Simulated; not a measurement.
Question: These are the eigenvalues of the occupied orbitals of an atom or ion with whole-number occupations (hartree). Method: scalar-relativistic Kohn-Sham, B86b exchange with PBE correlation, spin-polarised, spherical densities, point nucleus; computed with a radial shooting solver on a logarithmic mesh with Libxc functionals.

orbital  eigenvalue
1s up     -4865.740
1s down   -4865.740
2s up     -929.2790
2s down   -929.2781
2p up     -755.6309
2p down   -755.6300
3s up     -239.1600
3s down   -239.1320
3p up     -191.6088
3p down   -191.5791
3d up     -153.9834
3d down   -153.9602
4s up     -63.38031
4s down   -63.36251
4p up     -47.89814
4p down   -47.88366
4d up     -33.58072
4d down   -33.56454
4f up     -18.83366
4f down   -18.80718
5s up     -15.02863
5s down   -14.94190
5p up     -10.13746
5p down   -10.02457
5d up      -5.32803
5d down    -5.19364
6s up      -2.81898
6s down    -2.69503
6p up      -1.63728
6p down    -1.54589
5f up      -0.96172
5f down    -0.82872
7p up      -0.45726

Which element is it, and in what charge state? The configuration may be excited. Open shells, if any, are filled with parallel spins first.

Answer: Z = 97, berkelium, charge +2: Bk2+ in [Rn] 5f8 7p1. The list shows which subshells hold electrons but not how many an open one holds; the 1s level, -4865.7 hartree, gives Z - s = 98.6 by -(Z - s)^2/2, which with screening and relativity narrows Z to a few neighbours, and the depths of the outer levels then fix element, charge and occupations together.

Run time: the run behind this took 0.31 s of wall time on one thread (processor not recorded).
